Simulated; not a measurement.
Nudged elastic band run: CH$_{6}$BFSi

input.yaml

```yaml
crystal:
  periodic: [false, false, false]
  atoms:
    - { symbol: C, position_ang: [-0.196144, 1.072522, -1.186825] }
    - { symbol: B, position_ang: [0.44243, -0.199375, -0.523914] }
    - { symbol: F, position_ang: [1.358045, -0.91452, -1.228476] }
    - { symbol: Si, position_ang: [-0.007771, -0.903994, 1.359718] }
    - { symbol: H, position_ang: [-0.033965, 1.96455, -0.540722] }
    - { symbol: H, position_ang: [0.1846, 1.289701, -2.206013] }
    - { symbol: H, position_ang: [-1.302744, 0.954573, -1.233749] }
    - { symbol: H, position_ang: [-0.601159, -2.289707, 1.273472] }
    - { symbol: H, position_ang: [-0.995691, -0.021575, 2.079971] }
    - { symbol: H, position_ang: [1.2356, -1.003375, 2.209638] }
basis:
  gaussian: { orbitals: cc-pVDZ }
hamiltonian:
  xc: blyp
neb:
  order_check: false
  images: 5
  f_tol: 0.05
  max_iterations: 60
  initial_path: idpp
  final_atoms:
    - { symbol: C, position_ang: [0.0941477, 1.15309958, -1.12600689] }
    - { symbol: B, position_ang: [-0.00623094, -0.33081243, -0.6224606] }
    - { symbol: F, position_ang: [-0.09292955, -1.32798013, -1.54238787] }
    - { symbol: Si, position_ang: [-0.04483911, -0.91867248, 1.3525344] }
    - { symbol: H, position_ang: [0.90176887, 1.70791676, -0.60095814] }
    - { symbol: H, position_ang: [0.23040401, 1.25081103, -2.22248385] }
    - { symbol: H, position_ang: [-0.84505408, 1.68535206, -0.8444753] }
    - { symbol: H, position_ang: [1.13635104, -1.80873306, 1.656642] }
    - { symbol: H, position_ang: [-1.2923917, -1.71410418, 1.65100901] }
    - { symbol: H, position_ang: [0.00197475, 0.25192285, 2.30168723] }
```

Command:

```bash
$ dft run input.yaml --threads 1 --pin off --max-ram 2048MiB --backend cpu --events-out ev --progress --plain --runs-dir out
```

Output, in part (warnings, iteration lines, the closing report on the highest movable image, with atoms numbered from 0):

```
NEB end point (image 0): max|allowed force component| = 1.490e-2 eV/Å (the criterion of neb.relax_end_points is 1.000e-2)
NEB end point (image 6): max|allowed force component| = 1.636e-2 eV/Å (the criterion of neb.relax_end_points is 1.000e-2)
NEB iter   1: max|band force component| = 6.138e-1 eV/Å  barrier→ = 0.0529 eV  barrier← = 0.0526 eV  Δτ_max = 0.1025 Å  (182 SCF iters)
NEB iter   2: max|band force component| = 1.602e-1 eV/Å  barrier→ = 0.0145 eV  barrier← = 0.0142 eV  CI = image 3  Δτ_max = 0.0328 Å  (145 SCF iters)
NEB iter   3: max|band force component| = 1.394e-1 eV/Å  barrier→ = 0.0080 eV  barrier← = 0.0078 eV  CI = image 3  Δτ_max = 0.0369 Å  (143 SCF iters)
NEB iter   4: max|band force component| = 5.000e-2 eV/Å  barrier→ = 0.0051 eV  barrier← = 0.0048 eV  CI = image 3  Δτ_max = 0.0226 Å  (148 SCF iters)
NEB iter   5: max|band force component| = 3.065e-2 eV/Å  barrier→ = 0.0045 eV  barrier← = 0.0043 eV  CI = image 3  Δτ_max = 0.0000 Å  (277 SCF iters)
Total energy: -12405.08192322 eV, -455.8783522119 hartree
Atom 0 at     0.230512     1.196488    -1.030810 Å, force     0.013180    -0.006755    -0.024067 eV/Å
Atom 1 at     0.172415    -0.323737    -0.636438 Å, force    -0.015548    -0.030675     0.005273 eV/Å
Atom 2 at     0.406786    -1.253774    -1.598296 Å, force     0.000367     0.013651     0.013679 eV/Å
Atom 3 at    -0.262081    -1.002247     1.262397 Å, force     0.003904     0.024656    -0.004537 eV/Å
Atom 4 at     0.896670     1.762701    -0.343449 Å, force     0.000359     0.005819     0.006707 eV/Å
Atom 5 at     0.557390     1.369572    -2.076708 Å, force    -0.001230     0.015186     0.000428 eV/Å
Atom 6 at    -0.777426     1.652831    -0.898060 Å, force    -0.003196    -0.000013     0.003183 eV/Å
Atom 7 at    -0.255644    -2.502724     1.375830 Å, force     0.000657    -0.023585     0.001267 eV/Å
Atom 8 at    -1.620194    -0.502243     1.695841 Å, force     0.000429     0.002325    -0.002491 eV/Å
Atom 9 at     0.734774    -0.448068     2.252793 Å, force     0.001079    -0.000608     0.000558 eV/Å
Dipole moment:     0.001289     0.262574    -0.047749 e Å
```

The forces met the threshold. The top lies less than 8 meV above the higher end, about what the thresholds resolve: that end is a shoulder or a very shallow well. A vibrational analysis at the climbing image gives one clearly imaginary mode, 64i cm⁻¹, and a faint second one (30i cm⁻¹) that may be numerical noise or a soft torsion: probably a first-order saddle point.

Final band (atoms are numbered from 1 in the order of the input):

```tsv
image	path coordinate (Å)	energy (eV)	dihedral F3–B2–Si4–H9 (°)
0	0.00	0.000	178
1	0.68	0.001	-164
2	1.35	0.003	-143
3	2.03	0.005	-121
4	2.70	0.004	-98
5	3.37	0.002	-77
6	4.03	0.000	-57
```

The run took 2.2 min on 1 thread of Arm Neoverse N1, on a shared host, peak memory 0.13 GiB.
